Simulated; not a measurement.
Fl, 114 electrons, occupied as [Rn] 5f14 6d8 7s2 7p2 6f2 (a chosen configuration; the ground configuration is not known). Calculated with a radial shooting solver on a logarithmic mesh with Libxc functionals: scalar-relativistic Kohn-Sham, PBEsol, spin-polarised, spherical densities, finite nucleus; open shells are filled with parallel spins first (spin-orbit coupling, left out, can overturn this in heavy ions); Fermi nuclear charge, rms radius 6.1 fm (estimated from 0.836 A^(1/3) + 0.57 fm).

Normalised radial functions P(r) = r R(r), r in bohr:

| r | 7s up | 7s down | 7p up |
|---|---|---|---|
| 0.001276 | 0.0749 | 0.0754 | 0.0036 |
| 0.001829 | 0.0830 | 0.0836 | 0.0061 |
| 0.0026 | 0.0869 | 0.0875 | 0.0103 |
| 0.003697 | 0.0834 | 0.0840 | 0.0169 |
| 0.005299 | 0.0672 | 0.0677 | 0.0275 |
| 0.007535 | 0.0343 | 0.0345 | 0.0425 |
| 0.01071 | -0.0166 | -0.0168 | 0.0619 |
| 0.01536 | -0.0778 | -0.0783 | 0.0821 |
| 0.02184 | -0.1188 | -0.1196 | 0.0905 |
| 0.0313 | -0.0961 | -0.0968 | 0.0672 |
| 0.0445 | 0.0140 | 0.0141 | -0.0020 |
| 0.06328 | 0.1460 | 0.1470 | -0.0926 |
| 0.0907 | 0.1273 | 0.1282 | -0.1126 |
| 0.129 | -0.1022 | -0.1030 | 0.0171 |
| 0.1834 | -0.2176 | -0.2191 | 0.1616 |
| 0.2628 | 0.0952 | 0.0960 | 0.0410 |
| 0.3737 | 0.3007 | 0.3027 | -0.2125 |
| 0.5357 | -0.1532 | -0.1549 | -0.0828 |
| 0.7617 | -0.4471 | -0.4490 | 0.2988 |
| 1.083 | 0.1085 | 0.1141 | 0.2483 |
| 1.552 | 0.7758 | 0.7824 | -0.2913 |
| 2.207 | 0.7569 | 0.7536 | -0.6849 |
| 3.164 | 0.3404 | 0.3363 | -0.5977 |
| 4.499 | 0.0718 | 0.0726 | -0.2687 |
| 6.397 | 0.0060 | 0.0063 | -0.0617 |
| 9.169 | 0.0001 | 0.0001 | -0.0059 |
| 13.04 | 0.0000 | 0.0000 | -0.0002 |
| 18.54 | 0.0000 | 0.0000 | 0.0000 |
| 26.57 | 0.0000 | 0.0000 | 0.0000 |

7s up: eigenvalue -28.961 eV, 6 radial nodes at r = 0.00966, 0.0430, 0.112, 0.242, 0.489, 1.03 bohr, <r> = 2.01 bohr, 90 % of the charge inside 2.86 bohr. 7s down: eigenvalue -26.994 eV, 6 radial nodes at r = 0.00966, 0.0430, 0.112, 0.242, 0.489, 1.03 bohr, <r> = 2.00 bohr, 90 % of the charge inside 2.85 bohr. 7p up: eigenvalue -12.791 eV, 5 radial nodes at r = 0.0441, 0.125, 0.277, 0.577, 1.30 bohr, <r> = 2.78 bohr, 90 % of the charge inside 4.00 bohr.

Timing: the run behind this took 0.44 s (wall time) on one thread of Intel Xeon Platinum 8375C. The host was shared with other jobs.
